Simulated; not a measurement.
Relaxed structures of C₂H₄BO (charge +1), closed shell (PBE0-D4/def2-TZVP; forces vanish, vibrations not checked; lower isomers may exist, and structures with a doubtful reference or unclear bonds are left out; Å). Program: an electronic-structure code. Basis: def2-TZVPP. Cores are frozen in the correlated methods.

Rank them by CCSD(T) energy, lowest first, and give each one's height above the lowest. Links in brackets join atoms within 1.22 times the sum of their covalent radii (1.1 for two metals). (Judge from chemistry; the value comes from the calculation.)
A.
C₂H₄BO ([CH2][B][CH][OH]), total charge +1
```
8
angstrom
C 0.6663 1.1760 -0.3368
B 0.2077 -0.0410 0.1624
C -0.2620 -1.2793 0.8216
O -0.6294 -2.3192 0.1710
H 0.9542 1.9985 0.3179
H 0.7653 1.3804 -1.4022
H -0.2941 -1.3003 1.9162
H -0.9139 -3.0595 0.7342
```
B.
C₂H₄BO ([CH][C][BH][OH2]), total charge +1
```
8
angstrom
C -0.5858 -1.9214 0.8252
B -0.3506 0.3538 -0.5708
C -0.4583 -0.8890 0.2110
O 0.7501 1.2387 -0.1912
H 1.3683 1.0202 0.5285
H 0.9224 2.0866 -0.6341
H -0.9923 0.7849 -1.4629
H -0.7038 -2.8383 1.3662
```
C.
C₂H₄BO ([CH3][B]1[CH][O]1), total charge +1
```
8
angstrom
C 0.2989 1.3808 -0.5371
B 0.0587 0.0348 0.0816
C 0.1179 -1.2371 0.8519
O -0.8912 -1.0584 0.0984
H 0.3952 2.1315 0.2584
H 1.2672 1.3753 -1.0540
H -0.4885 1.6787 -1.2304
H 0.2907 -2.1186 1.4708
```
D.
C₂H₄BO ([CH3][B][C][OH]), total charge +1
```
8
angstrom
C 0.4023 1.3764 -0.4395
B -0.1534 0.0456 -0.0994
C -0.3438 -1.2665 0.4527
O -1.0287 -2.2936 0.5180
H 0.6697 1.9243 0.4764
H 1.3645 1.2101 -0.9570
H -0.2435 1.9840 -1.0756
H -0.6672 -2.9803 1.1243
```

By the calculation: B (0.000 eV), C (0.304 eV), A (1.388 eV), D (2.396 eV). Heights count from the lowest.

T1 diagnostic: at most 0.023. The restricted Hartree–Fock reference is unstable towards an unrestricted one at one or more of these structures.

For scale, one of the runs: CCSD(T)/def2-TZVPP, 180 basis functions, launched by `dft run in.yaml --threads 2 --pin off --events-out ev --progress --plain --max-ram 4352MiB`. Hardware: 2 CPU threads of an Arm Neoverse V1, shared host. Wall time 49 s; peak host memory 1.8 GiB.
